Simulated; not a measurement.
A set of 12 reactions (redistribution), with CCSD(T)/CBS values in kJ/mol:

```tsv
reaction	ΔE
`O[SiH](I)CF` + `C[SiH]([AlH2])Cl` → `O[SiH]([AlH2])CF` + `C[SiH](Cl)I`	17.1
`O[SiH](F)[SiH2]F` + `C=C([SeH])CO` → `C=C([SeH])[SiH2]F` + `OC[SiH](O)F`	-49.6
`CN[BH][AlH2]` + `O[SiH2][O][GeH3]` → `CN[BH][GeH3]` + `O[SiH2][O][AlH2]`	-158.4
`O[SiH](F)[SiH2]F` + `O[SiH2]OC(O)F` → `OC(F)O[SiH2]F` + `O[SiH2][SiH](O)F`	-1.4
`C[SiH2]B(F)Cl` + `O[SiH](Cl)CF` → `C[SiH2]B(O)Cl` + `FC[SiH](F)Cl`	-32.6
`CC(C)(C)[O][Zn][F]` + `F[CH2][AlH2]` → `F[CH2][Zn][F]` + `CC(C)(C)[O][AlH2]`	-103.3
`[F][AlH][S][SiH3]` + `[CH3][AlH][CH2]F` → `[CH3][AlH][AlH][F]` + `FCS[SiH3]`	144.5
`F[Si]1(F)C=C1` + `[SiH3][SiH]1CS1` → `F[SiH]1C=C1` + `F[Si]1([SiH3])CS1`	4.4
`[OH][SbH][CH2][SiH3]` + `N[SiH2]N[SiH2]Cl` → `N[SiH2][SbH][OH]` + `[SiH3]CN[SiH2]Cl`	141.8
`[CH3][Al]([OH])[O][SiH3]` + `[F][Hf]([F])([Cl])[Br]` → `[CH3][Al]([Cl])[O][SiH3]` + `[OH][Hf]([F])([F])[Br]`	-8.1
`C[SiH](N)O[SiH3]` + `OC([SiH3])BF` → `C[SiH](N)BF` + `OC([SiH3])O[SiH3]`	239.2
`F[SiH2][TeH]` + `C=C[SiH2]C(=O)S` → `C=C[SiH2][SiH2]F` + `O=C(S)[TeH]`	76.5
```

Computed with an electronic-structure code on PBE0-D4/def2-TZVP structures; ΔE is electronic, products minus reactants. CBS: MP2 limit from def2 TZ/QZ plus the TZ coupled-cluster correction, frozen cores. DFT in def2-TZVPP. B3LYP here is the variant with VWN-RPA as its local correlation; programs differ in this. def2 core potentials past Kr. For Br, Ge, Hf, I, Sb, Se, Te outer-core shells are correlated without core-valence functions, which leaves a few kJ/mol of doubt a bond. Scalar relativity is left out up to krypton. Each species was taken in one conformer, which may not be the lowest.

(1) Give the mean, mean absolute and largest difference (level minus CCSD(T)/CBS, kJ/mol) for: PBE0-D4, B3LYP-D4, ωB97X-V, B2PLYP, r2SCAN, PBE0, B3LYP, HF/def2-TZVPP, MP2/def2-TZVPP, SCS-MP2/def2-TZVPP, CCSD/def2-TZVPP, HF/CBS(def2), MP2/CBS(def2), CCSD/CBS(def2). (Estimate.)

The largest T1 diagnostic in the set is 0.016, for `O=C(S)[TeH]` (customary mark 0.02).

CCSD(T)/CBS is a level of theory with its own doubt, and the functionals carry their triple-zeta basis error, so these figures describe this set and don't rank the functionals.

## Answers

(1) Computed: 
```json
{"level": "PBE0-D4", "mean": "-3.0", "mean absolute": "5.7", "largest": "-18.3"}
{"level": "B3LYP-D4", "mean": "-2.9", "mean absolute": "4.1", "largest": "-12.6"}
{"level": "ωB97X-V", "mean": "-1.5", "mean absolute": "4.6", "largest": "-10.0"}
{"level": "B2PLYP", "mean": "-1.1", "mean absolute": "2.1", "largest": "-6.4"}
{"level": "r2SCAN", "mean": "-1.4", "mean absolute": "2.7", "largest": "-8.1"}
{"level": "PBE0", "mean": "-3.1", "mean absolute": "6.1", "largest": "-20.9"}
{"level": "B3LYP", "mean": "-3.1", "mean absolute": "5.0", "largest": "-17.7"}
{"level": "HF/def2-TZVPP", "mean": "3.1", "mean absolute": "4.6", "largest": "15.8"}
{"level": "MP2/def2-TZVPP", "mean": "1.5", "mean absolute": "3.5", "largest": "9.7"}
{"level": "SCS-MP2/def2-TZVPP", "mean": "1.0", "mean absolute": "2.1", "largest": "6.5"}
{"level": "CCSD/def2-TZVPP", "mean": "0.4", "mean absolute": "1.7", "largest": "3.9"}
{"level": "HF/CBS(def2)", "mean": "3.5", "mean absolute": "4.2", "largest": "15.2"}
{"level": "MP2/CBS(def2)", "mean": "1.5", "mean absolute": "4.4", "largest": "12.0"}
{"level": "CCSD/CBS(def2)", "mean": "0.4", "mean absolute": "1.1", "largest": "3.4"}
```

Wall times of runs on species here (5 to 17 atoms): PBE0-D4/def2-TZVPP single point (47 runs), 1.3 to 12 s each on 2 to 4 threads, plus one NVIDIA H100 GPU for 3 of the runs; B3LYP-D4/def2-TZVPP single point (47 runs), 1.8 to 17 s each on 2 to 4 threads, plus one NVIDIA H100 GPU for 3 of the runs; wB97X-V/def2-TZVPP single point (47 runs), 2.9 to 25 s each on 2 to 4 threads, plus one NVIDIA H100 GPU for 3 of the runs; PBE0-D4/def2-TZVP relaxation (47 runs), 10 s to 5.3 min each on 2 to 4 threads, plus one NVIDIA H100 GPU for 3 of the runs; CCSD(T)/def2-TZVPP single point (45 runs), 4.2 s to 8.4 min each on 2 to 4 threads, plus one NVIDIA H100 GPU for 2 of the runs; PBE0-D4/def2-TZVP vibrational analysis (28 runs), 44 s to 6.1 min each on 2 to 4 threads, plus one NVIDIA H100 GPU for one of the runs. They ran on various AMD EPYC, Arm Neoverse and Intel Xeon processors (where recorded). Some hosts and some GPUs were shared, so the times are rough. The program was a development build.
